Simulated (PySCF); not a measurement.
This PySCF input asks for the NMR shieldings of `[CH2](C#N)[Ge@H]([SiH3])[CH2][SiH3]`, C₃H₁₁GeNSi₂; the geometry comes from GFN2-xTB.

```python
import basis_set_exchange as bse
import numpy as np
from pyscf import gto, dft
from pyscf.prop import nmr

atoms = """
N    -0.700374    1.225469    2.651070
C    -0.589138    1.594180    1.571823
C    -0.471425    1.986313    0.209642
Ge   -0.484429    0.340835   -0.971697
Si   -2.136216   -1.213249   -0.331345
C     1.376456   -0.359163   -1.009808
Si    2.009960   -0.963230    0.677657
H     0.455993    2.542999    0.066503
H    -1.311213    2.633773   -0.048787
H    -0.700106    0.987953   -2.354555
H    -3.288372   -1.126875   -1.231520
H    -1.581830   -2.564740   -0.424798
H    -2.571573   -0.946790    1.035405
H     1.408657   -1.184225   -1.722048
H     2.042625    0.411580   -1.397804
H     3.338710   -1.550607    0.473693
H     1.086020   -1.975035    1.195567
H     2.107495    0.167129    1.599346
"""
names = dict.fromkeys(["N", "C", "Ge", "Si", "H"], "pcSseg-1")
basis = {el: gto.basis.parse(bse.get_basis(n, elements=[el], fmt="nwchem")) for el, n in names.items()}
mol = gto.M(atom=atoms, basis=basis, charge=0, verbose=0)
mf = dft.RKS(mol, xc="PBE0")
mf.grids.level = 2
mf.grids.alignment = dft.numint.BLKSIZE   # the property module wants whole blocks of grid points
mf.conv_tol = 1e-9
mf.kernel()

calc = nmr.RKS(mf)   # GIAO
C = mf.mo_coeff
Co = C[:, mf.mo_occ > 0]
resp = mf.gen_response(singlet=True, hermi=2)
def vind(x):   # induced exchange potential for any number of trial vectors
    d = np.einsum("pi,xij,qj->xpq", C, 2 * x.reshape(-1, C.shape[1], Co.shape[1]), Co, optimize=True)
    return np.einsum("xpq,pi,qj->xij", resp(d - d.transpose(0, 2, 1)), C, Co, optimize=True).ravel()
mo1, _ = nmr.rhf.solve_mo1(calc, with_cphf=vind)
sigma = calc.kernel(mo1)
for i, s in enumerate(sigma):   # ppm
    print("%2d %-2s %9.2f" % (i, mol.atom_pure_symbol(i), np.trace(s) / 3))
```

Q: Give the expected output.

A: 
```
 0 N     -31.34
 1 C      61.76
 2 C     185.87
 3 Ge   1466.61
 4 Si    463.31
 5 C     191.55
 6 Si    423.35
 7 H      30.05
 8 H      30.02
 9 H      26.88
10 H      28.10
11 H      28.11
12 H      27.62
13 H      31.65
14 H      31.44
15 H      27.49
16 H      27.69
17 H      27.43
```

These numbers come from an equivalent density-fitted implementation of the same equations, which agrees with the script to about 0.01 ppm for H and up to a few tenths of a ppm for heavy atoms, so last digits may differ.

Relativistic effects, spin–orbit coupling among them, are left out; they matter for Ge and for the light atoms bonded to it.

Size and cost of the density-fitted run: 212 basis functions, 85 s wall time on 1 thread of an Arm Neoverse N1, shared host; peak memory 0.9 GiB.
